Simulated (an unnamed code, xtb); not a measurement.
One start relaxed at several levels (xtb for GFN2-xTB, else the unnamed code in def2-TZVP with def2 ECPs; the unnamed code runs restricted): HfF2(OH)2, start shape: tetrahedral.

```xyz
7

Hf     0.1356     0.4944     0.1663
F      0.8470     2.0024     1.7536
F     -0.2161     1.5884    -1.8285
O     -1.9054    -0.5207     0.8893
H     -2.5039    -0.7915     0.1756
O      1.8029    -1.1935    -0.1335
H      1.8401    -1.5796    -1.0226
```
Charge 0, spin multiplicity 1.

The start has about Cs symmetry, which a relaxation tends to keep; saddle points are then followed down their imaginary modes, and whether a run stops on one can hang on numerical noise. Bonds are judged by distance (1.2 times the sum of covalent radii, 1.32 for bridging hydrogen, 1.5 where pieces are held stiffly; atoms across a flat four-ring of two O, N, S or halogen bridges, and doubly bridged s-block atoms, are not joined).

| level | first stationary point | lowering from it (kcal/mol) | final structure | point group | F–Hf bonds (Å) | Hf–O bonds (Å) | O–H bonds (Å) | lowest mode (cm⁻¹) | rough cost (core-s, shared machine) |
|---|---|---|---|---|---|---|---|---|---|
| GFN2-xTB | first-order saddle, 50i cm⁻¹ | 0.6 | same four ligands, with Hf–O–H bent so that one H, still bonded to its O, falls within the distance cutoff of Hf | C1 | 1.848 to 1.857 | 1.853 to 1.855 | 0.962 to 0.967 | 54 | - |
| PBE | minimum | 0.0 | same bonds, tetrahedral | C2v | 1.930 | 1.925 | 0.961 | 30 | 200 |
| B3LYP (VWN5) | minimum | 0.0 | same bonds, tetrahedral | C2v | ___ | ___ | ___ | ___ | 200 |

**Question.** Estimate the withheld B3LYP (VWN5) entries.

**Answer.** 
- B3LYP (VWN5), F–Hf bonds (Å): 1.927
- B3LYP (VWN5), Hf–O bonds (Å): 1.923
- B3LYP (VWN5), O–H bonds (Å): 0.954
- B3LYP (VWN5), lowest mode (cm⁻¹): 149

Spin–orbit coupling is left out, which matters for heavy atoms.
GFN2-xTB: Another start of this set ends 0.43 kcal/mol lower at this level (same four ligands, with both hydroxyl H atoms within the distance cutoff of Hf; C2).
